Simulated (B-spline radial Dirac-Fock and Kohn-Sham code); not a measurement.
X-ray scattering factor of Ir⁶⁴⁺

System: Ir⁶⁴⁺, configuration [Ne] 3s2 3p1.

The run's input, task.json:

```json
{"items": [{
  "Z": 77,
  "q": 64,
  "cfg": [[1, 0, 2], [2, 0, 2], [2, 1, 6], [3, 0, 2], [3, 1, 1]],
  "A": 193,
  "rrms": 5.4032,
  "do": ["scatter"],
  "s": [0.0, 0.04, 0.05, 0.07, 0.09, 0.11, 0.14, 0.18, 0.22, 0.29, 0.36, 0.46, 0.59, 0.75, 0.96, 1.22, 1.55, 1.97, 2.51, 3.2, 4.08, 5.19, 6.61],
  "pz": [0, 0.1, 0.2, 0.3, 0.4, 0.5, 0.6, 0.8, 1.0, 1.2, 1.4, 1.6, 1.8, 2.0, 2.5, 3.0, 4.0, 5.0, 7.0, 10.0, 15.0, 20.0, 30.0, 40.0, 60.0, 100.0],
  "hv_scatter": [1000, 2000, 8047.8, 17479.3, 50000, 100000, 200000, 500000]
}]}
```

Command: `python xray_run.py task.json out`

These are calculated numbers from an atomic code on a B-spline grid; the model is configuration-average Dirac-Fock orbitals. f₀ is the Fourier transform of the spherical electron density, S the Waller-Hartree incoherent function, and s = sin θ/λ.

| s (Å⁻¹) | f₀ | S |
| --- | --- | --- |
| 0 | 13.000 | 0.000 |
| 0.04 | 12.998 | 0.003 |
| 0.05 | 12.997 | 0.004 |
| 0.07 | 12.995 | 0.008 |
| 0.09 | 12.991 | 0.013 |
| 0.11 | 12.987 | 0.019 |
| 0.14 | 12.979 | 0.031 |
| 0.18 | 12.965 | 0.051 |
| 0.22 | 12.948 | 0.076 |
| 0.29 | 12.909 | 0.131 |
| 0.36 | 12.861 | 0.201 |
| 0.46 | 12.774 | 0.324 |
| 0.59 | 12.633 | 0.521 |
| 0.75 | 12.417 | 0.814 |
| 0.96 | 12.073 | 1.261 |
| 1.22 | 11.570 | 1.873 |
| 1.55 | 10.851 | 2.667 |
| 1.97 | 9.887 | 3.606 |
| 2.51 | 8.698 | 4.622 |
| 3.2 | 7.404 | 5.677 |
| 4.08 | 6.131 | 6.828 |
| 5.19 | 4.889 | 8.085 |
| 6.61 | 3.607 | 9.362 |

f₀ starts at the number of electrons, 13, and has fallen to half at s ≈ 3.82 Å⁻¹. The sum of ⟨r²⟩ over the electrons is 0.1475 bohr².
